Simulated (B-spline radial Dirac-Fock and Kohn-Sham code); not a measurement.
# Ionisation energies of darmstadtium ions, computed and tabulated

Model: Dirac-Fock energy differences between relaxed states, corrected for Breit and QED terms. Program: an atomic code on a B-spline grid. Each value is the difference of the configuration-average energies of two neighbouring ions in their tabulated ground configurations. The model has no electron correlation. NIST's values refer to the lowest levels; many for high charge states are themselves semi-empirical or theoretical. Where a p, d or f shell is open in either ion the computed value averages over both j values and all terms, while the table refers to the lowest levels; that difference holds spin-orbit splitting (largest in heavy or highly charged ions), term energies where several electrons share open shells, and correlation, and it can reach 10 % or more.

```
  ion  configuration  computed (eV)    NIST (eV)         kind  NIST − computed (eV)
Ds⁸⁰⁺  [Ar] 3d10 4s2         7641.6   7640 ± 150  theoretical                 -1.59
Ds⁸¹⁺  [Ar] 3d10 4s1         7754.0   7750 ± 160  theoretical                 -4.00
Ds⁸²⁺      [Ar] 3d10        11900.0  11730 ± 170  theoretical               -169.96
Ds⁸³⁺       [Ar] 3d9        12117.6  11930 ± 190  theoretical               -187.56
Ds⁸⁴⁺       [Ar] 3d8        12336.8  12140 ± 200  theoretical               -196.80
Ds⁸⁵⁺       [Ar] 3d7        12557.7  12380 ± 220  theoretical               -177.71
Ds⁸⁶⁺       [Ar] 3d6        12780.3  12600 ± 240  theoretical               -180.27
Ds⁸⁷⁺       [Ar] 3d5        13004.5  12810 ± 250  theoretical               -194.49
Ds⁸⁸⁺       [Ar] 3d4        13230.4  13500 ± 300  theoretical               +269.64
Ds⁸⁹⁺       [Ar] 3d3        13457.9  13700 ± 300  theoretical               +242.10
Ds⁹⁰⁺       [Ar] 3d2        13687.1  14000 ± 300  theoretical               +312.91
Ds⁹¹⁺       [Ar] 3d1        13917.9  14200 ± 300  theoretical               +282.05
Ds⁹²⁺   [Ne] 3s2 3p6        15735.4  14800 ± 400  theoretical               -935.43
Ds⁹³⁺   [Ne] 3s2 3p5        15948.1  15000 ± 400  theoretical               -948.13
Ds⁹⁴⁺   [Ne] 3s2 3p4        16162.0  15300 ± 400  theoretical               -862.00
Ds⁹⁵⁺   [Ne] 3s2 3p3        16377.0  15500 ± 400  theoretical               -877.00
Ds⁹⁶⁺   [Ne] 3s2 3p2        16593.1  18400 ± 400  theoretical              +1806.87
```

Question: Where in this range is the largest relative jump, and why?

Answer: From Ds⁸¹⁺ (7754.0 eV) to Ds⁸²⁺ (11900.0 eV), a factor of 1.53. The configuration goes from [Ar] 3d10 4s1 to [Ar] 3d10, so the next electron comes out of a deeper subshell.
